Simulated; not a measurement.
Reactions of CH$_{9}$BGeSi, SMILES `B[SiH2][CH2][GeH3]`.

Gas-phase electronic energies from the program, PBE0-D4/def2-TZVP geometries. CBS: MP2 limit from def2 TZ/QZ plus the TZ coupled-cluster correction, frozen cores. This one scheme is used for every species. Functionals use def2-TZVPP. For Ge outer-core shells are correlated without core-valence functions, which leaves a few kJ/mol of doubt a bond. Scalar relativity is left out up to krypton. Each species was taken in one conformer, which may not be the lowest. Close contacts that the SMILES don't draw, and that count in the energies: S···B 2.08 Å in `B[SiH2]SC#N`.

| reaction | PBE-D4 (kJ/mol) | B2PLYP (kJ/mol) | ωB97M-V (kJ/mol) | CCSD(T)/CBS(def2) (kJ/mol) |
| --- | --- | --- | --- | --- |
| `B[SiH2][CH2][GeH3]` + `C[SiH2]SC#N` → `B[SiH2]SC#N` + `C[SiH2][CH2][GeH3]` | -25 | 1 | -6 | -2 |
| `B[SiH2][CH2][GeH3]` + `[F][GeH2][O][SiH3]` → `[F][GeH2][O][GeH3]` + `B[SiH2]C[SiH3]` | 45 | 53 | 51 | 56 |
| `B[SiH2][CH2][GeH3]` + `OCS[SiH3]` → `OC[S][GeH3]` + `B[SiH2]C[SiH3]` | -2 | -2 | -3 | 1 |
| `B[SiH2][CH2][GeH3]` + `OBF` → `B[SiH2]OBF` + `[CH3][GeH3]` | -72 | -91 | -83 | -82 |
| `B[SiH2][CH2][GeH3]` → `B[CH]([SiH3])[GeH3]` | -54 | -56 | -61 | -58 |
| `B[SiH2][CH2][GeH3]` + `F[SiH2]NC[SiH3]` → `B[SiH2]N[SiH2]F` + `[SiH3]C[CH2][GeH3]` | -81 | -86 | -88 | -88 |
| `B[SiH2][CH2][GeH3]` + CH₃OH → `B[SiH2]COC` + GeH₄ | 76 | 78 | 79 | 89 |
| `B[SiH2][CH2][GeH3]` + `C[C@H]1C[Si@H]1Cl` → `B[C@H]1C[Si@H]1Cl` + `C[SiH2][CH2][GeH3]` | -120 | -120 | -125 | -119 |
| `B[SiH2][CH2][GeH3]` + `CO[SiH3]` → `BO[SiH3]` + `C[SiH2][CH2][GeH3]` | -251 | -264 | -266 | -263 |
| `B[SiH2][CH2][GeH3]` + `OCOCO` → `BCOCO` + `O[SiH2][CH2][GeH3]` | -160 | -178 | -178 | -175 |

Largest T1 diagnostic: 0.015, for `B[SiH2]SC#N`.

Wall times of runs on species here (5 to 14 atoms): PBE-D4/def2-TZVPP single point (26 runs), 0.8 to 4.9 s each on 2 to 4 threads, plus one NVIDIA H100 GPU for 2 of the runs; CCSD(T)/def2-TZVPP single point (26 runs), 2.8 s to 6.7 min each on 2 to 4 threads, plus one NVIDIA H100 GPU for 2 of the runs. They ran on various AMD EPYC, Arm Neoverse and Intel Xeon processors (where recorded). Some hosts and some GPUs were shared with other jobs. The program was a development build.
